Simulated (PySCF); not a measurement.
Isomers of C7H9N, one GFN2-xTB conformer each. Single-point energies are computed at PBE0/pcSseg-1 (PySCF, gas phase, no added dispersion term), electronic only.

Task: Rank them by PBE0/pcSseg-1 energy, lowest first (kcal/mol).
A. `CC#CC1=NCCC1`
B. `[H]/[N:1]=[CH:2]\[CH:3]1[CH:4]=[CH:5][CH2:6][CH:7]=[CH:8]1` with N1–C2–C3–C4 -13°, C2–C3–C4–C5 97°, C4–C5–C6–C7 18°, C5–C6–C7–C8 -18°, C2–C3–C8–C7 -100°
C. `[CH2:1]=[CH:2][C:3]([CH:4]=[CH2:5])=[CH:6][N:7]=[CH2:8]` with C1–C2–C3–C4 -28°, C2–C3–C4–C5 -28°, C3–C6–N7–C8 -176°
D. `[N:1]#[C:2][C@H:3]1[CH2:4][C@@H:5]2[CH2:6][C@@H:7]2[CH2:8]1` with C2–C3–C4–C5 148°, C3–C4–C5–C6 49°, C4–C5–C6–C7 -97°, C5–C6–C7–C8 97°
E. `C(#N)[C@@H]1C[C@H]2C[C@@H]1C2`

Result: D (0.0), E (5.7), B (13.6), A (23.2), C (35.8).

As drawn, the lowest has a three-membered ring and a C≡N group, which the highest lacks; the highest has a C=N bond and a C=C bond outside aromatic rings, which the lowest lacks. GFN2-xTB itself gives, in the same order: 0.0, 1.5, 18.7, 11.7, 42.9. Both levels put the same isomer lowest; measured from each level's own lowest isomer, the values differ by up to 11.5 kcal/mol (CC#CC1=NCCC1: 11.7 against 23.2).

Task: Which frontier levels, dipoles and rotational constants go with these structures?

Result: 
| SMILES | HOMO (eV, PBE0/pcSseg-1) | LUMO (eV) | dipole (D) | A, B, C (MHz) |
| --- | --- | --- | --- | --- |
| N#C[C@H]1C[C@@H]2C[C@@H]2C1 | -8.32 | 0.79 | 4.26 | 5542, 1437, 1281 |
| N#C[C@@H]1C[C@H]2C[C@@H]1C2 | -8.91 | 0.78 | 4.29 | 4668, 1695, 1618 |
| [H]/N=C\C1C=CCC=C1 | -6.88 | -0.20 | 2.39 | 3334, 1915, 1622 |
| CC#CC1=NCCC1 | -7.09 | -0.67 | 2.18 | 7137, 979.3, 880.7 |
| C=CC(C=C)=CN=C | -6.23 | -1.74 | 1.25 | 3968, 1260, 977.7 |

Timing: 5 timed runs behind this (PBE0/pcSseg-1 NMR shielding; inputs of 17 atoms) needed 14 to 36 s of wall time each (median 27 s), on one thread of various AMD EPYC, Arm Neoverse and Intel Xeon processors. The hosts were shared with other jobs, which can slow a run.
